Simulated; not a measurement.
Reactions of `F[SiH2]P`.

Computed with an electronic-structure code on PBE0-D4/def2-TZVP structures; ΔE is electronic, products minus reactants. CCSD(T)/CBS adds triple-zeta CCSD(T) − MP2 to the extrapolated MP2 energy (def2 sets, frozen cores). This one scheme is used for every species, atoms too. Open shells (•) are unrestricted, without spin–orbit coupling. Spin–orbit coupling would lower the free atoms: a little for F, Si. Each species was taken in one conformer, which may not be the lowest.

| reaction | CCSD(T)/CBS(def2) (kJ/mol) |
| --- | --- |
| `F[SiH2]P` + `CCO` → `CCO[SiH2]P` + H–F | 34 |
| `F[SiH2]P` + H₂ → `[SiH3]P` + H–F | 106 |
| `F[SiH2]P` → F• + 4 H• + P• + Si• | 2156 |
| `F[SiH2]P` → PH₃ + `F[SiH]` | ? |
| `F[SiH2]P` + `PBS` → `PBSP` + `F[SiH3]` | 16 |
| `F[SiH2]P` + CH₃SH → `CSP` + `F[SiH3]` | 10 |
| `F[SiH2]P` + HCl → `P[SiH2]Cl` + H–F | 31 |
| `F[SiH2]P` + `O[SiH2]S` → `O[SiH](P)S` + `F[SiH3]` | ? |
| `F[SiH2]P` + `CN[SiH2]F` → `CN([SiH2]F)[SiH2]F` + PH₃ | ? |
| `F[SiH2]P` + `N[SiH](O)F` → `O[SiH](F)N[SiH2]F` + PH₃ | -58 |

**Question.** Fill in the missing values. (An estimate is asked.)

**Answer.** Computed: `F[SiH2]P` → PH₃ + `F[SiH]`: +221.1 kJ/mol; `F[SiH2]P` + `O[SiH2]S` → `O[SiH](P)S` + `F[SiH3]`: -3.6 kJ/mol; `F[SiH2]P` + `CN[SiH2]F` → `CN([SiH2]F)[SiH2]F` + PH₃: -56.5 kJ/mol.

Largest T1 diagnostic: 0.016, for `PBSP`.

Wall times of runs on species here (2 to 14 atoms): PBE0-D4/def2-TZVP relaxation (21 runs), 0.15 s to 2.1 min each on 2 to 4 threads, plus one NVIDIA H100 GPU for 2 of the runs; PBE0-D4/def2-TZVP vibrational analysis (18 runs), 0.15 s to 3.3 min each on 2 to 4 threads. They ran on various AMD EPYC, Arm Neoverse and Intel Xeon processors (where recorded). Some hosts and some GPUs were shared with other jobs. The program was a development build.
